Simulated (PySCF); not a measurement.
## Working out the excitation energy of Rn²⁺

Rn²⁺ [Xe] 4f14 5d10 6s2 6p4 (3P) → Rn²⁺ [Xe] 4f14 5d10 6s1 6p4 7s1 (5P). Computed with PySCF 2.14 in aug-cc-pwCVDZ-PP with ECP60MDF, with scalar relativity through the core potential. Frozen: 5s2 5p6 5d10. Energies in hartree (1 hartree = 27.21139 eV):

| part | Rn²⁺ (lower) | Rn²⁺ (upper) |
| --- | --- | --- |
| UHF | -286.445824 | -285.425143 |
| CCSD correlation | -0.070901 | -0.101451 |
| (T) | -0.000789 | -0.011559 |

**Question.** What does Hartree-Fock give?

**Answer.** (-285.425143) − (-286.445824) = 1.020681 hartree = 27.774 eV.

**Question.** What do CCSD and CCSD(T) give?

**Answer.** The CCSD correlation energies differ by -0.030550 hartree = -0.831 eV and the triples by -0.010770 hartree = -0.293 eV, so CCSD gives 26.943 eV and CCSD(T) 26.650 eV.

A double-zeta basis recovers only part of the correlation energy.

The coupled-cluster amplitudes are large, so a single reference is strained.
